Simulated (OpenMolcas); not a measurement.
**Lines of W3+: computed and rescaled rates**

```json
{
 "Program": "OpenMolcas",
 "Method": "MS-RASPT2, IPEA 0.25 Eh, imaginary shift 0.1 Eh (closed shells correlated: 5s 5p)",
 "Basis": "ANO-RCC-VTZP [8s7p5d3f2g1h]",
 "Scalar Hamiltonian": "DKH2, point nucleus",
 "Active space": "3 electrons in 9 orbitals (RAS2 5d 6s; RAS3 6p, at most 2 electrons)",
 "State averaging": "2S+1 = 4 even, 20 roots; 2S+1 = 2 even, 70 roots kept (CI in the orbitals of an earlier block); 2S+1 = 4 odd, 45 roots; 2S+1 = 2 odd, 90 roots kept (CI in the orbitals of an earlier block, 80 in the spin-orbit step)",
 "Spin-orbit coupling": "RASSI with atomic mean-field integrals over the reference wave functions, term energies averaged over their components"
}
```

Rates come from the transition moments of the reference wave functions (E1 in the length form). At fixed line strength A goes as λ^-3 for E1 and M1 and as λ^-5 for E2, so a rate at the computed wavelength can be rescaled to the measured one. Measured vacuum wavelengths follow from level energies in the list in J. Phys. B 45, 035001 (2012). Branching counts E1 and M1 decays inside the model space alone, at computed energies, and the table is only a selection of the E1 lines, drawn from those between levels with measured partners.

```json
{"Upper": "5d2 6p 4D* 1/2(1) [64 %]", "Lower": "5d3 4F 3/2", "Type": "E1", "λ computed (nm)": "100", "λ measured (nm)": "101.6", "Miss in energy %": "+1.6", "A computed (s-1)": "2.08e+09", "A rescaled (s-1)": "1.98e+09", "Branching %": "57.8"}
{"Upper": "5d2 6p 4D* 5/2(1) [60 %]", "Lower": "5d3 4F 7/2", "Type": "E1", "λ computed (nm)": "102.7", "λ measured (nm)": "108.8", "Miss in energy %": "+5.8", "A computed (s-1)": "1.68e+09", "A rescaled (s-1)": "1.41e+09", "Branching %": "52.7"}
{"Upper": "5d2 6p 4F* 7/2 [61 %]", "Lower": "5d3 4F 7/2", "Type": "E1", "λ computed (nm)": "105.7", "λ measured (nm)": "106.9", "Miss in energy %": "+1.1", "A computed (s-1)": "1.16e+09", "A rescaled (s-1)": "1.12e+09", "Branching %": "45.8"}
{"Upper": "5d2 6p 4D* 1/2(1) [64 %]", "Lower": "5d2 6s 4F 3/2", "Type": "E1", "λ computed (nm)": "153.4", "λ measured (nm)": "152", "Miss in energy %": "-0.9", "A computed (s-1)": "7.06e+08", "A rescaled (s-1)": "7.26e+08", "Branching %": "19.7"}
{"Upper": "5d2 6p 4G* 7/2", "Lower": "5d2 6s 4F 5/2", "Type": "E1", "λ computed (nm)": "173.1", "λ measured (nm)": "173.2", "Miss in energy %": "0", "A computed (s-1)": "5.40e+08", "A rescaled (s-1)": "5.39e+08", "Branching %": "47.6"}
{"Upper": "5d2 6p 4D* 1/2(1) [64 %]", "Lower": "5d3 4P 1/2 [58 %]", "Type": "E1", "λ computed (nm)": "114.2", "λ measured (nm)": "115.4", "Miss in energy %": "+1.0", "A computed (s-1)": "4.66e+08", "A rescaled (s-1)": "4.52e+08", "Branching %": "13.0"}
{"Upper": "5d2 6p 4G* 9/2 [68 %]", "Lower": "5d2 6s 4F 7/2", "Type": "E1", "λ computed (nm)": "166.7", "λ measured (nm)": "166.7", "Miss in energy %": "0", "A computed (s-1)": "4.64e+08", "A rescaled (s-1)": "4.64e+08", "Branching %": "32.0"}
{"Upper": "5d2 6p 4G* 5/2 [64 %]", "Lower": "5d2 6s 4F 3/2", "Type": "E1", "λ computed (nm)": "188.3", "λ measured (nm)": "190.1", "Miss in energy %": "+1.0", "A computed (s-1)": "4.24e+08", "A rescaled (s-1)": "4.12e+08", "Branching %": "44.9"}
{"Upper": "5d2 6p 4G* 9/2 [68 %]", "Lower": "5d2 6s 4F 9/2", "Type": "E1", "λ computed (nm)": "179.1", "λ measured (nm)": "179.2", "Miss in energy %": "0", "A computed (s-1)": "3.58e+08", "A rescaled (s-1)": "3.57e+08", "Branching %": "24.7"}
{"Upper": "5d2 6p 4D* 5/2(1) [60 %]", "Lower": "5d2 6s 4F 5/2", "Type": "E1", "λ computed (nm)": "148.8", "λ measured (nm)": "157.2", "Miss in energy %": "+5.7", "A computed (s-1)": "3.35e+08", "A rescaled (s-1)": "2.84e+08", "Branching %": "10.5"}
{"Upper": "5d2 6p 4F* 7/2 [61 %]", "Lower": "5d2 6s 4F 7/2", "Type": "E1", "λ computed (nm)": "164.9", "λ measured (nm)": "163.2", "Miss in energy %": "-1.1", "A computed (s-1)": "3.26e+08", "A rescaled (s-1)": "3.36e+08", "Branching %": "12.9"}
{"Upper": "5d2 6p 4D* 5/2(1) [60 %]", "Lower": "5d2 6s 4F 7/2", "Type": "E1", "λ computed (nm)": "157.9", "λ measured (nm)": "167.6", "Miss in energy %": "+6.2", "A computed (s-1)": "3.15e+08", "A rescaled (s-1)": "2.63e+08", "Branching %": "9.9"}
{"Upper": "5d2 6p 4F* 7/2 [61 %]", "Lower": "5d2 6s 4F 5/2", "Type": "E1", "λ computed (nm)": "155", "λ measured (nm)": "153.3", "Miss in energy %": "-1.1", "A computed (s-1)": "3.06e+08", "A rescaled (s-1)": "3.16e+08", "Branching %": "12.1"}
{"Upper": "5d2 6p 4G* 9/2 [68 %]", "Lower": "5d3 4F 9/2 [73 %]", "Type": "E1", "λ computed (nm)": "109.5", "λ measured (nm)": "111.4", "Miss in energy %": "+1.7", "A computed (s-1)": "2.71e+08", "A rescaled (s-1)": "2.57e+08", "Branching %": "18.7"}
{"Upper": "5d2 6p 4G* 7/2", "Lower": "5d2 6s 4F 7/2", "Type": "E1", "λ computed (nm)": "185.6", "λ measured (nm)": "185.8", "Miss in energy %": "+0.1", "A computed (s-1)": "2.35e+08", "A rescaled (s-1)": "2.34e+08", "Branching %": "20.7"}
{"Upper": "5d2 6p 4D* 1/2(1) [64 %]", "Lower": "5d2 6s 4P 1/2", "Type": "E1", "λ computed (nm)": "193", "λ measured (nm)": "188.9", "Miss in energy %": "-2.2", "A computed (s-1)": "2.31e+08", "A rescaled (s-1)": "2.46e+08", "Branching %": "6.4"}
{"Upper": "5d2 6p 4G* 9/2 [68 %]", "Lower": "5d3 4F 7/2", "Type": "E1", "λ computed (nm)": "106.4", "λ measured (nm)": "108.4", "Miss in energy %": "+1.8", "A computed (s-1)": "2.29e+08", "A rescaled (s-1)": "2.17e+08", "Branching %": "15.8"}
{"Upper": "5d2 6p 4G* 7/2", "Lower": "5d3 4F 5/2", "Type": "E1", "λ computed (nm)": "109.6", "λ measured (nm)": "112", "Miss in energy %": "+2.2", "A computed (s-1)": "2.13e+08", "A rescaled (s-1)": "2.00e+08", "Branching %": "18.8"}
{"Upper": "5d2 6p 4F* 7/2 [61 %]", "Lower": "5d2 6s 4F 9/2", "Type": "E1", "λ computed (nm)": "177.1", "λ measured (nm)": "175.1", "Miss in energy %": "-1.1", "A computed (s-1)": "2.08e+08", "A rescaled (s-1)": "2.15e+08", "Branching %": "8.2"}
{"Upper": "5d2 6p 4G* 5/2 [64 %]", "Lower": "5d3 4F 3/2", "Type": "E1", "λ computed (nm)": "113.7", "λ measured (nm)": "117.2", "Miss in energy %": "+3.1", "A computed (s-1)": "1.94e+08", "A rescaled (s-1)": "1.77e+08", "Branching %": "20.5"}
{"Upper": "5d2 6p 4G* 5/2 [64 %]", "Lower": "5d2 6s 4F 5/2", "Type": "E1", "λ computed (nm)": "197.3", "λ measured (nm)": "199.2", "Miss in energy %": "+1.0", "A computed (s-1)": "1.47e+08", "A rescaled (s-1)": "1.43e+08", "Branching %": "15.5"}
{"Upper": "5d2 6p 4D* 5/2(1) [60 %]", "Lower": "5d2 6s 4P 3/2", "Type": "E1", "λ computed (nm)": "184.7", "λ measured (nm)": "196", "Miss in energy %": "+6.2", "A computed (s-1)": "1.34e+08", "A rescaled (s-1)": "1.12e+08", "Branching %": "4.2"}
{"Upper": "5d2 6p 4D* 5/2(1) [60 %]", "Lower": "5d3 4P 5/2", "Type": "E1", "λ computed (nm)": "115.8", "λ measured (nm)": "122.7", "Miss in energy %": "+6.0", "A computed (s-1)": "1.21e+08", "A rescaled (s-1)": "1.02e+08", "Branching %": "3.8"}
{"Upper": "5d2 6p 4G* 9/2 [68 %]", "Lower": "5d2 6s 2F 7/2 [75 %]", "Type": "E1", "λ computed (nm)": "217.2", "λ measured (nm)": "216.5", "Miss in energy %": "-0.4", "A computed (s-1)": "6.48e+07", "A rescaled (s-1)": "", "Branching %": "4.5"}
{"Upper": "5d2 6p 4G* 5/2 [64 %]", "Lower": "5d3 2F 5/2", "Type": "E1", "λ computed (nm)": "171.8", "λ measured (nm)": "174.4", "Miss in energy %": "+1.5", "A computed (s-1)": "3.88e+07", "A rescaled (s-1)": "", "Branching %": "4.1"}
```

Spin-changing lines and M1 lines between different terms are not rescaled, since their strength hangs on the term gaps too.

The largest correction is for 5d2 6p 4D* 5/2(1) [60 %] → 5d2 6s 4F 7/2 (E1): 3.15e+08 × (157.9 / 167.6)^3 = 2.63e+08 s-1, a factor of 0.836.

The computed rate and branching of 5d2 6p 4D* 1/2(1) [64 %] → 5d3 4F 3/2 give the upper level a radiative lifetime of 0.578 / 2.08e+09 s-1 = 2.78e-10 s, counting decays inside the model space alone.

The computed order of these levels differs from the measured one, and where term gaps are wrong the rates of spin-changing lines can be off by large factors.

Notes on one computed level and its measured partner. Energies are in cm-1, and the miss is computed minus measured.

```json
{"Level": "5d2 6p 4D* 5/2(1)", "Measured": "98692", "Computed": "104450", "Miss": "+5758", "Term weight %": "60", "Paired by": "name and order", "Pair": "firm"}
```

"Name and order" means that the name alone does not settle the pair, so the levels that bear it were taken from the lowest up. This measured value was read from a digital text, not a scan. The pairing is firm, so the calculation misses by this amount.

No measured rate stands beside these. Rescaling mends the energy factor alone: line strengths can still be far off where a level mixes with configurations outside the active space, and weak or spin-changing lines hang on small mixing coefficients that depend on the term gaps too, so rescaling need not improve them.

CASPT2 breaks the degeneracy within a term, and the mean is taken; among the terms shown or strongly mixed into the levels shown the widest spread is 750 cm-1 (5d2 6s 2G). Blocks of more than 70 roots (2S+1 = 2 odd) ran without multistate coupling. Some high roots are left out of the spin-orbit mixing, which shifts the levels that they would mix with. Terms from blocks run as CI alone lack orbitals of their own. A single d shell beside an s shell can misplace configurations of different d count against each other. Measured partners are found by configuration, term and J, whatever the size of the miss. A level has none where the measured list used here lacks it or the names do not pair, as when under 55 % of the level is one term. A level without a partner can miss by more than the paired ones, and the real levels can be mixed otherwise than the computed ones. Levels of configurations outside the active space are missing.

The term weight is that of the spin-free term in the level, not the purity of its configuration. A share in square brackets marks a mixed level and gives the weight of the term that names it. A number in round brackets counts repeated terms of one configuration in the order of the reference energies. * marks odd parity.

Cost: the OpenMolcas run behind this took 6.6 min of wall time on one thread (processor not recorded).
